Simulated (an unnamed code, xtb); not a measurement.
Isomers of C5H4N4 in order of energy

10 gas-phase structures of C5H4N4, from a drawn sample of its isomers (lower ones may exist). Each was relaxed with GFN2-xTB; where two conformers were screened, the lower at r2SCAN-D4/def2-SVP is listed:

A. `C=Cc1n[nH]nc1C#N`, a singlet
B. `C=Cc1nc(C#N)n[nH]1`, a singlet
C. `[H]/N=C/c1cn[nH]c1C#N`, a singlet
D. `C#Cc1n[nH]c(N=C)n1`, a singlet
E. `Cc1cnnnc1C#N`, a singlet
F. `[H]/N=C\c1cn[nH]c1C#N`, a singlet
G. `Cc1cc(C#N)nnn1`, a singlet
H. `C=Cn1ncnc1C#N`, a singlet
I. `Cc1nnncc1C#N`, a singlet
J. `C=Cn1ncc(C#N)n1`, a singlet

Q: Estimate their order in r2SCAN-D4/def2-SVP energy at these geometries, lowest first.

A: Calculated order at r2SCAN-D4/def2-SVP: B (0.0), C (9.1), F (17.8), H (27.3), A (50.2), J (69.7), I (121.3), G (132.2), E (133.7), D (142.6) kJ/mol. Less than 1 kcal/mol parts G and E, so the order within that pair means little.

Energies above the lowest of each column, in kJ/mol; the last columns are at B3LYP/def2-SVP geometries and were run for some of them only (a dash: not run or not comparable):

```tsv
structure	GFN2-xTB	HF/STO-3G	r2SCAN-D4/def2-SVP	B3LYP/def2-SVP	CCSD(T)/def2-SVP + ΔMP2/def2-TZVPP
B	16.0	0.0	0.0	0.0	0.0
C	49.8	43.0	9.1	12.2	10.6
F	47.2	45.9	17.8	–	–
H	0.0	23.7	27.3	28.1	27.5
A	68.1	53.9	50.2	54.3	–
J	44.8	56.3	69.7	–	–
I	92.7	54.0	121.3	–	–
G	102.0	57.1	132.2	–	–
E	103.4	59.0	133.7	–	–
D	81.3	197.2	142.6	–	–
```

CCSD(T)/def2-SVP + ΔMP2/def2-TZVPP puts B lowest of those it was run on; GFN2-xTB picks H. Some further structures that were screened fall inside this span and aren't listed. Flexible structures stand in one conformer each, not always the lowest. Frequencies (GFN2-xTB) were run for B, C, H alone. ΔMP2 is the change of the MP2 energy from the smaller to the larger basis.

Over these structures GFN2-xTB departs from r2SCAN-D4/def2-SVP by 28.7 kJ/mol on average once a common shift is removed. The r2SCAN-D4/def2-SVP energy: about 2 s on a shared host (unnamed code).

Hardware for the timed runs behind this: 4 threads of Arm Neoverse V2. The machines were shared with other jobs. The unnamed code was a development build.
